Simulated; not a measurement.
Reactions of CH₆AlFO₂Si (`[OH][AlH][CH2]O[SiH2]F`).

Isolated molecules relaxed with PBE0-D4/def2-TZVP; ΔE leaves out vibrations. CCSD(T)/CBS adds triple-zeta CCSD(T) − MP2 to the extrapolated MP2 energy (def2 sets, frozen cores). This one scheme is used for every species, atoms too. DFT in def2-TZVPP. Open shells (•) are unrestricted, without spin–orbit coupling. Spin–orbit coupling would lower the free atoms: a little for Al, C, F, O, Si. def2 core potentials past Kr. For I, Se outer-core shells are correlated without core-valence functions, so the limit isn't a true one: a few kJ/mol of doubt a bond, and 10 to 20 or more in all where bonds break to atoms. Scalar relativity is left out up to krypton. One conformer a species, not always the lowest.

```csv
reaction,HF/CBS(def2) (kcal/mol),PBE-D4 (kcal/mol),PBE0-D4 (kcal/mol)
`[OH][AlH][CH2]O[SiH2]F` + H₂O → `OCO[SiH2]F` + `[OH][AlH2]`,1.1,7.3,6.8
`[OH][AlH][CH2]O[SiH2]F` + HI → `[OH][AlH][I]` + `CO[SiH2]F`,-48.7,-41.2,-43.4
`[OH][AlH][CH2]O[SiH2]F` + HCl → `[OH][AlH][Cl]` + `CO[SiH2]F`,-52.2,-43.4,-45.3
`[OH][AlH][CH2]O[SiH2]F` + H₂ → `[CH3][AlH][OH]` + `O[SiH2]F`,-37.6,-31.9,-33.7
`[OH][AlH][CH2]O[SiH2]F` + H₂Se → `F[SiH2]OC[SeH]` + `[OH][AlH2]`,4.2,4.3,4.4
`[OH][AlH][CH2]O[SiH2]F` → Al• + C• + F• + 6 H• + 2 O• + Si•,768.8,1060.8,1039.7
`[OH][AlH][CH2]O[SiH2]F` + SiH₄ → `[OH][AlH][SiH3]` + `CO[SiH2]F`,-7.3,-7.8,-8.1
`[OH][AlH][CH2]O[SiH2]F` + `C[SeH]` → `C[Se][AlH][OH]` + `CO[SiH2]F`,-36.1,-32.3,-33.7
`[OH][AlH][CH2]O[SiH2]F` → `C[O][Al]([F])[O][SiH3]`,-55.4,-44.0,-46.4
`[OH][AlH][CH2]O[SiH2]F` + NH₃ → `[NH2][AlH][OH]` + `CO[SiH2]F`,-32.3,-24.9,-26.3
```

**Question.** Give the CCSD(T)/CBS values in the same order. (Best estimate.)

**Answer.** Computed: 8.0, -44.1, -46.2, -34.2, 4.3, 1058.8, -6.2, -34.2, -48.8, -27.8 kcal/mol.

Largest T1 diagnostic: 0.018, for Al•.

Wall times of runs on species here (2 to 12 atoms): PBE0-D4/def2-TZVPP single point (21 runs), 0.05 to 4 s each on 2 to 4 threads, plus one NVIDIA H100 GPU for 2 of the runs; PBE0-D4/def2-TZVP vibrational analysis (17 runs), 0.15 s to 2.2 min each on 2 to 4 threads. They ran on various AMD EPYC, Arm Neoverse and Intel Xeon processors (where recorded). Some hosts and some GPUs were shared, so the times are rough. The program was a development build.
